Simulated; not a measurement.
Results of a calculation; reference values are marked as such.
Question: These are the eigenvalues of the occupied orbitals of an atom or ion with whole-number occupations (eV). Level of theory: Dirac Kohn-Sham, BLYP, spin-unpolarised, spherical densities, point nucleus (a radial shooting solver on a logarithmic mesh with Libxc functionals).

orbital  eigenvalue
1s1/2     -150029.1
2s1/2     -29197.71
2p1/2     -28222.58
2p3/2     -21721.41
3s1/2     -7612.631
3p1/2     -7174.004
3p3/2     -5635.651
3d3/2     -4979.617
3d5/2     -4689.619
4s1/2     -2061.311
4p1/2     -1858.813
4p3/2     -1437.430
4d3/2     -1127.979
4d5/2     -1054.295
4f5/2     -646.5105
4f7/2     -625.7965
5s1/2     -490.5272
5p1/2     -406.3103
5p3/2     -294.9377
5d3/2     -174.1456
5d5/2     -157.7569
6s1/2      -78.9677
6p1/2      -53.1177
6p3/2      -34.9362
5f5/2      -23.6871
5f7/2      -21.1301
7s1/2      -11.5599
6d3/2       -9.2693
6d5/2       -8.2892

Which element is it, and in what charge state? The configuration may be excited. Open shells, if any, are shared by 2j + 1.

Answer: Z = 102, nobelium, charge +1: No+ in [Rn] 5f12 6d2 7s1. The list shows which subshells hold electrons but not how many an open one holds; the 1s level, -5513.5 hartree, gives Z - s = 105.0 by -(Z - s)^2/2, which with screening and relativity narrows Z to a few neighbours, and the depths of the outer levels then fix element, charge and occupations together.

Cost: the run behind this took 0.25 s of wall time on one thread (processor not recorded).
